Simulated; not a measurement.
Start from `C=C[NH][GeH2][F]` and change one atom or group to get `C=C[NH][Zn][CH3]`.

PBE0-D4/def2-TZVP geometries, multiplicity 1. Each molecule was computed in one conformer, which needn't be the lowest.

Scalar relativity is left out up to krypton.

| property | `C=C[NH][GeH2][F]` |
| --- | --- |
| size of the dipole moment (B3LYP/def2-TZVPP) / D | 2.04 |
| LUMO energy (PBE/def2-TZVPP) / eV | -0.63 |
| size of the dipole moment (PBE/def2-TZVPP) / D | 1.93 |
| LUMO energy (PBE0/def2-TZVPP) / eV | 0.31 |
| LUMO energy (ωB97M-V/def2-TZVPP) / eV | 2.18 |
| HOMO energy (B3LYP/def2-TZVPP) / eV | -6.12 |

Task: Give the same properties after the change, and the shifts. (Estimate.)

Result: The calculation gave: 
```csv
property,`C=C[NH][Zn][CH3]`,shift
size of the dipole moment (B3LYP/def2-TZVPP) / D,2.05,0.01
LUMO energy (PBE/def2-TZVPP) / eV,-0.90,-0.27
size of the dipole moment (PBE/def2-TZVPP) / D,2.05,0.12
LUMO energy (PBE0/def2-TZVPP) / eV,-0.15,-0.46
LUMO energy (ωB97M-V/def2-TZVPP) / eV,1.09,-1.09
HOMO energy (B3LYP/def2-TZVPP) / eV,-5.26,0.86
```

With PBE0 the HOMO rises by 0.88 eV and the LUMO falls by 0.46 eV, so the gap narrows by about 1.34 eV. PBE moves the HOMO by 0.84 eV and ωB97M-V by 0.88 eV. Dipoles are sizes alone; their direction can turn.

B3LYP here is the variant with VWN-RPA as its local correlation; programs differ in this.

Positive LUMOs are unbound, so they and the gaps depend on the basis.

Wall times of runs on species here (11 to 12 atoms): PBE0-D4/def2-TZVPP single point (2 runs), 3.6 to 3.7 s each; B97M-V/def2-TZVPP single point, 11 s; wB97M-V/def2-TZVPP single point (2 runs), 13 to 15 s each; PBE0-D4/def2-TZVP relaxation (2 runs), 32 s each; PBE0-D4/def2-TZVP vibrational analysis, 3 min. They ran on 4 threads of Arm Neoverse V1 or Arm Neoverse V2. The hosts were shared, so the times are rough. The program was a development build.
